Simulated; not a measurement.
A set of 12 reactions (ligand exchange), with CCSD(T)/CBS values in kJ/mol:

```
                                                                                reaction      ΔE
            `[SiH3][SiH2][NH][GeH3]` + `O=C(O)O` → `O=C(O)O[SiH2][SiH3]` + `[NH2][GeH3]`   -27.8
                                      `NBO[SiH2]Cl` + `C[SeH]` → `C[Se][SiH2]Cl` + `NBO`    36.3
                        `C=[CH][Ga]([Cl])[Cl]` + `CNC` → `C[N](C)[Ga]([Cl])[Cl]` + `C=C`   -40.7
                              `NC[SiH3]` + `N[SiH2][SeH]` → `N[SiH2][Se][SiH3]` + CH₃NH₂   -82.3
                                     `[SiH3]C(Br)Br` + `N=C=O` → `O=C=N[SiH3]` + `BrCBr`   -86.7
                  `F[Si](F)(F)[SeH]` + `F[Si](F)(F)S` → `F[Si](F)(F)S[Si](F)(F)F` + H₂Se     4.5
                                               `C[BH][ZnH]` + CH₃NH₂ → `CBNC` + `[ZnH2]`  -178.8
                    `O[SiH2][SiH](F)Cl` + `CO[SiH2]N` → `CO[SiH2]N[SiH2]O` + `F[SiH2]Cl`   -89.4
                 `F[SiH2][GeH2][SiH3]` + `[SiH3]SS` → `[SiH3]SS[SiH3]` + `F[SiH2][GeH3]`   -37.2
`B[SiH2][CH]1[NH][AlH]1` + `[BH2][AlH][OH]` → `B[O][AlH][BH2]` + `[SiH3][CH]1[NH][AlH]1`  -167.5
                                   `O[SiH2][SiH](S)Cl` + NH₃ → `N[SiH](S)Cl` + `O[SiH3]`   -68.0
                         `[Cl][GeH3]` + `N[SiH2][SiH3]` → `[SiH3][SiH2][NH][GeH3]` + HCl    57.3
```

Calculated with an electronic-structure code (gas phase, PBE0-D4/def2-TZVP geometries, no zero-point term in ΔE). CCSD(T)/CBS adds triple-zeta CCSD(T) − MP2 to the extrapolated MP2 energy (def2 sets, frozen cores). This one scheme is used for every species. Functionals use def2-TZVPP. B3LYP here is the variant with VWN-RPA as its local correlation; programs differ in this. For Br, Ga, Ge, Se outer-core shells are correlated without core-valence functions, which leaves a few kJ/mol of doubt a bond. Scalar relativity is left out up to krypton. One conformer a species, not always the lowest.

Problem. Give the mean, mean absolute and largest difference (level minus CCSD(T)/CBS, kJ/mol) for: ωB97M-V, B2PLYP, PBE, r2SCAN, PBE0, B3LYP, MP2/def2-TZVPP, SCS-MP2/def2-TZVPP, CCSD/def2-TZVPP, HF/def2-QZVPP, MP2/def2-QZVPP, HF/CBS(def2), MP2/CBS(def2), CCSD/CBS(def2). (An estimate is asked.)

Solution. Computed: 
| level | mean | mean absolute | largest |
| --- | --- | --- | --- |
| ωB97M-V | -0.6 | 4.0 | -7.5 |
| B2PLYP | -0.4 | 4.8 | -10.6 |
| PBE | 7.4 | 9.3 | 27.9 |
| r2SCAN | 1.4 | 3.6 | 10.2 |
| PBE0 | 4.8 | 6.8 | 18.8 |
| B3LYP | 2.5 | 7.5 | -14.8 |
| MP2/def2-TZVPP | -3.8 | 4.3 | -10.1 |
| SCS-MP2/def2-TZVPP | -3.3 | 5.0 | -10.5 |
| CCSD/def2-TZVPP | -0.4 | 3.7 | 9.4 |
| HF/def2-QZVPP | -3.5 | 13.0 | -35.8 |
| MP2/def2-QZVPP | -3.6 | 3.9 | -8.5 |
| HF/CBS(def2) | -3.6 | 13.1 | -35.9 |
| MP2/CBS(def2) | -3.3 | 3.8 | -6.8 |
| CCSD/CBS(def2) | 0.1 | 1.9 | -5.5 |

The largest T1 diagnostic in the set is 0.018, for `N=C=O` (customary mark 0.02).

CCSD(T)/CBS is a level of theory with its own doubt, and the functionals carry their triple-zeta basis error, so these figures describe this set and don't rank the functionals.

Wall times of runs on species here (2 to 15 atoms): PBE0-D4/def2-TZVPP single point (46 runs), 0.2 to 7.5 s each on 2 to 4 threads, plus one NVIDIA H100 GPU for 3 of the runs; B97M-V/def2-TZVPP single point (36 runs), 0.7 to 15 s each on 2 to 4 threads, plus one NVIDIA H100 GPU for one of the runs; CCSD(T)/def2-QZVPP single point (9 runs), 0.95 to 28 s each on 2 threads, plus one NVIDIA H100 GPU for 5 of the runs; MP2/def2-QZVPP single point (35 runs), 3.3 to 32 s each on 2 to 4 threads, plus one NVIDIA H100 GPU for 3 of the runs; CCSD(T)/def2-TZVPP single point (44 runs), 0.25 s to 3.4 min each on 2 to 4 threads, plus one NVIDIA H100 GPU for 6 of the runs; PBE0-D4/def2-TZVP vibrational analysis (35 runs), 1.5 s to 3.3 min each on 2 to 4 threads, plus one NVIDIA H100 GPU for one of the runs. They ran on various AMD EPYC, Arm Neoverse and Intel Xeon processors (where recorded). Some hosts and some GPUs were shared, so the times are rough. The program was a development build.
